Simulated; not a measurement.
Values are calculated unless marked as measured or tabulated.
Trend from Rf2+ to Hs2+: ionisation energy by Delta-SCF between NIST ground configurations, and size. Code: a radial shooting solver on a logarithmic mesh with Libxc functionals. Model: Dirac Kohn-Sham, PBE, spin-unpolarised, spherical densities, finite nucleus; open shells fill j = l - 1/2 first; Fermi nuclear charge, rms radius of each element as measured or else 0.836 A^(1/3) + 0.57 fm.

species      configuration  IE (eV)  NIST (eV)       kind   -e(HOMO) (eV)  outermost  <r> outermost (bohr)
Rf2+         [Rn] 5f14 7s2   24.066      23.84     theory  20.274 (7s1/2)      7s1/2                  2.84
Db2+     [Rn] 5f14 6d2 7s1   24.287         23     theory  19.255 (6d3/2)      7s1/2                  2.78
Sg2+     [Rn] 5f14 6d3 7s1   25.432       25.8  semi-emp.  20.749 (6d3/2)      7s1/2                  2.68
Bh2+     [Rn] 5f14 6d4 7s1   26.531       26.7  semi-emp.  22.211 (6d3/2)      7s1/2                  2.60
Hs2+     [Rn] 5f14 6d5 7s1   26.973       29.3  semi-emp.  21.673 (6d5/2)      7s1/2                  2.51

Reference values: NIST Atomic Spectra Database (exp. = measured, semi-emp. = semi-empirical, theory = theoretical value adopted there). Spin polarisation and multiplet splitting are left out, so open shells lie too high by an amount that depends on their filling.

Beside tabulated values, note that spin-unpolarised runs miss the spin-polarisation part of the exchange energy of open shells.

Cost: 10 timed runs behind this needed 0.18 to 0.2 s of wall time each (median 0.19 s), on one thread (processor not recorded).
